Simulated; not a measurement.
Trial structure: C2H9NSi2 (intended: SMILES C[SiH2]/C=N/[SiH3]), all coordinates scaled by 1.40.

```xyz
14

C      3.1830     1.1694     0.3372
Si     2.0495    -0.9594    -0.6695
C     -0.4367    -1.0132     0.0098
N     -1.5232     0.3300    -0.4851
Si    -3.9352     0.3550     0.1332
H      2.4748     2.4396    -0.2078
H      3.0655     1.1348     1.8855
H      4.6818     1.1975    -0.0684
H      2.9927    -2.6414     0.0500
H      2.1990    -0.9107    -2.7218
H     -0.9530    -2.1884     0.8266
H     -4.8624    -1.3072    -0.6515
H     -4.1182     0.3395     2.1838
H     -4.8178     2.0544    -0.6220
```
Charge 0, spin multiplicity 1.

Problem. Where does a relaxation with PBE0/def2-TZVP, restricted take it?

Solution. After 31 energy evaluations the energy has fallen by 549.3 kcal/mol and the intended bonds are there. Against the start: Newly counted as bonds: C1–Si2 (2.61 → 1.86 Å), C1–H6 (1.55 → 1.09 Å), C1–H7 (1.55 → 1.09 Å), C1–H8 (1.55 → 1.09 Å), Si2–C3 (2.58 → 1.90 Å), Si2–H9 (2.06 → 1.49 Å), Si2–H10 (2.06 → 1.49 Å), C3–N4 (1.80 → 1.27 Å), and likewise C3–H11, N4–Si5, Si5–H12, Si5–H13 and Si5–H14. The end point (Cs): minimum.

Final geometry:
Distances (Å): C1–Si2 1.861, C1–H6 1.092, C1–H7 1.092, C1–H8 1.092, Si2–C3 1.900, Si2–H9 1.491, Si2–H10 1.491, C3–N4 1.268, C3–H11 1.109, N4–Si5 1.746, Si5–H12 1.495, Si5–H13 1.484, Si5–H14 1.484; angles (°): Si2–C1–H6 110.4, Si2–C1–H7 110.3, Si2–C1–H8 111.0, H6–C1–H7 107.8, H6–C1–H8 108.6, H7–C1–H8 108.7, C1–Si2–C3 110.7, C1–Si2–H9 112.1, C1–Si2–H10 112.1, C3–Si2–H9 107.3, C3–Si2–H10 107.3, H9–Si2–H10 107.1, Si2–C3–N4 120.8, Si2–C3–H11 118.0, N4–C3–H11 121.2, C3–N4–Si5 124.4, N4–Si5–H12 112.2, N4–Si5–H13 108.1, N4–Si5–H14 108.1, H12–Si5–H13 109.6, H12–Si5–H14 109.6, H13–Si5–H14 109.2.

Another start of this set ends 7.55 kcal/mol lower at this level (N[SiH2]/C=C/[SiH3]; C1). Bonds are judged by distance (1.2 times the sum of covalent radii, 1.32 for bridging hydrogen, 1.5 where pieces are held stiffly; atoms across a flat four-ring of two O, N, S or halogen bridges, and doubly bridged s-block atoms, are not joined).
